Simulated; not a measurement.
Molecular dynamics of Sr$_{20}$HCO

Input file:

```yaml
crystal:
  lattice:
    - [12.16, 0.0, 0.0]
    - [0.0, 8.598418, 0.0]
    - [0.0, 0.0, 22.598418]
  atoms:
    - { symbol: Sr, position: [0.0, 0.0, 0.0442509] }
    - { symbol: Sr, position: [0.5, 0.0, 0.0442509] }
    - { symbol: Sr, position: [0.0, 0.5, 0.0442509] }
    - { symbol: Sr, position: [0.5, 0.5, 0.0442509] }
    - { symbol: Sr, position: [0.25, 0.25, 0.1393728] }
    - { symbol: Sr, position: [0.75, 0.25, 0.1393728] }
    - { symbol: Sr, position: [0.25, 0.75, 0.1393728] }
    - { symbol: Sr, position: [0.75, 0.75, 0.1393728] }
    - { symbol: Sr, position: [0.0, 0.0, 0.2344947] }
    - { symbol: Sr, position: [0.5, 0.0, 0.2344947] }
    - { symbol: Sr, position: [0.0, 0.5, 0.2344947] }
    - { symbol: Sr, position: [0.5, 0.5, 0.2344947] }
    - { symbol: Sr, position: [0.25, 0.25, 0.3296166] }
    - { symbol: Sr, position: [0.75, 0.25, 0.3296166] }
    - { symbol: Sr, position: [0.25, 0.75, 0.3296166] }
    - { symbol: Sr, position: [0.75, 0.75, 0.3296166] }
    - { symbol: Sr, position: [0.0, 0.0, 0.4247385] }
    - { symbol: Sr, position: [0.5, 0.0, 0.4247385] }
    - { symbol: Sr, position: [0.0, 0.5, 0.4247385] }
    - { symbol: Sr, position: [0.5, 0.5, 0.4247385] }
    - { symbol: C, position: [0.1759016, 0.1611297, 0.5653979] }
    - { symbol: H, position: [0.1535515, 0.055262, 0.5897359] }
    - { symbol: O, position: [0.1935464, 0.2447095, 0.6074363] }
basis:
  ecutwfc: 420.0
kpoints:
  mp_grid: { grid: [1, 1, 1] }
hamiltonian:
  xc: pbe
  dispersion: d3bj
scf:
  occupations: { method: fermi_dirac, width: 0.1 }
  lower_state_search: "off"
md:
  timestep: 0.5
  n_steps: 500
  ensemble: nve
  initial_velocities: zero
  seed: 680402
  initial_site_velocities:
    - { site: 20, velocity: [0.002789, 0.0, -0.007663] }
    - { site: 21, velocity: [0.002789, 0.0, -0.007663] }
    - { site: 22, velocity: [0.002789, 0.0, -0.007663] }
  constraints: [{ sites: [0, 1, 2, 3] }]
```

Run as:

```bash
$ dft run input.yaml --threads 4 --pin off --max-ram 10240MiB --backend cpu --events-out ev --progress --plain --runs-dir out
```

It starts from an unrelaxed structure (largest force component 2.37 eV/Å).

Output, in part (step lines):

```
md step     0: t =     0.00 fs  T =    40.7 K  F+E_penalty+E_count = -71713.82735646 eV  E_kin = 0.100000 eV  conserved = -71713.72735682 eV  (14 SCF iters)
md step     1: t =     0.50 fs  T =    44.5 K  F+E_penalty+E_count = -71713.83680834 eV  E_kin = 0.109364 eV  conserved = -71713.72744484 eV  (7 SCF iters)
md step     2: t =     1.00 fs  T =    54.3 K  F+E_penalty+E_count = -71713.86113710 eV  E_kin = 0.133455 eV  conserved = -71713.72768203 eV  (8 SCF iters)
md step     3: t =     1.50 fs  T =    68.7 K  F+E_penalty+E_count = -71713.89661248 eV  E_kin = 0.168614 eV  conserved = -71713.72799814 eV  (8 SCF iters)
md step     4: t =     2.00 fs  T =    85.5 K  F+E_penalty+E_count = -71713.93821571 eV  E_kin = 0.209903 eV  conserved = -71713.72831318 eV  (8 SCF iters)
md step     5: t =     2.50 fs  T =   102.7 K  F+E_penalty+E_count = -71713.98086739 eV  E_kin = 0.252301 eV  conserved = -71713.72856672 eV  (3 SCF iters)
md step     6: t =     3.00 fs  T =   118.7 K  F+E_penalty+E_count = -71714.02037309 eV  E_kin = 0.291642 eV  conserved = -71713.72873131 eV  (4 SCF iters)
md step     7: t =     3.50 fs  T =   132.4 K  F+E_penalty+E_count = -71714.05388540 eV  E_kin = 0.325077 eV  conserved = -71713.72880831 eV  (4 SCF iters)
[... lines left out ...]
```

The steps, from the saved trajectory:

| time (fs) | T (K) | potential energy less start (eV) | conserved less start (meV/atom) |
| --- | --- | --- | --- |
| 0 | 41 | 0.000 | 0.00 |
| 8 | 143 | -0.252 | -0.04 |
| 16 | 91 | -0.124 | -0.03 |
| 24 | 181 | -0.344 | -0.04 |
| 32 | 180 | -0.344 | -0.07 |
| 40 | 233 | -0.472 | -0.03 |
| 48 | 232 | -0.471 | -0.02 |
| 56 | 300 | -0.638 | -0.02 |
| 64 | 362 | -0.789 | -0.03 |
| 72 | 436 | -0.972 | -0.03 |
| 80 | 537 | -1.219 | -0.02 |
| 88 | 756 | -1.758 | -0.04 |
| 96 | 765 | -1.779 | -0.05 |
| 104 | 813 | -1.899 | -0.07 |
| 112 | 549 | -1.249 | 0.00 |
| 120 | 755 | -1.757 | -0.05 |
| 128 | 637 | -1.464 | -0.02 |
| 136 | 657 | -1.514 | -0.04 |
| 144 | 746 | -1.734 | -0.04 |
| 152 | 801 | -1.867 | -0.02 |
| 160 | 838 | -1.960 | -0.04 |
| 168 | 737 | -1.711 | -0.04 |
| 176 | 593 | -1.358 | 0.00 |
| 184 | 835 | -1.952 | -0.04 |
| 192 | 840 | -1.963 | -0.05 |
| 200 | 655 | -1.509 | -0.01 |
| 208 | 780 | -1.816 | -0.03 |
| 216 | 793 | -1.847 | -0.04 |
| 224 | 614 | -1.408 | -0.01 |
| 232 | 750 | -1.743 | -0.02 |
| 240 | 966 | -2.274 | -0.10 |
| 248 | 829 | -1.938 | -0.09 |

All steps were run. The conserved energy stayed within 0.12 meV per atom of its start (net change -0.1 meV per atom), so the integration is sound. A run of 0.25 ps of so small a system gives no equilibrium averages. Limits of this set-up: coarse k mesh, slab without dipole correction, odd electron count without spin.

Mean squared displacements from the first frame to the last: Sr 0.04 Å², C 12.49 Å², H 138.39 Å², O 20.90 Å².

Last frame:

```xyz
23
Lattice="12.1600 0.0000 0.0000 0.0000 8.5984 0.0000 0.0000 0.0000 22.5984" Properties=species:S:1:pos:R:3
Sr 0.000 0.000 1.000
Sr 6.080 0.000 1.000
Sr 0.000 4.299 1.000
Sr 6.080 4.299 1.000
Sr 3.030 2.150 3.227
Sr 9.132 2.143 3.182
Sr 3.020 6.452 3.210
Sr 9.132 6.456 3.192
Sr -0.022 0.004 5.280
Sr 6.119 0.029 5.156
Sr -0.025 4.283 5.237
Sr 6.106 4.321 5.171
Sr 3.054 2.063 7.179
Sr 9.142 2.125 7.278
Sr 3.042 6.398 7.248
Sr 9.141 6.455 7.304
Sr 0.128 -0.054 9.349
Sr 5.877 0.002 9.179
Sr 0.081 4.170 9.410
Sr 5.989 4.236 9.245
C 3.361 2.961 9.859
H 10.911 -4.487 7.672
O 2.226 3.195 9.289
```

Time of the run: 14 min on 4 threads of AMD EPYC 9R45 96-Core Processor (Zen 5), with other jobs on the host, peak memory 1.9 GiB.
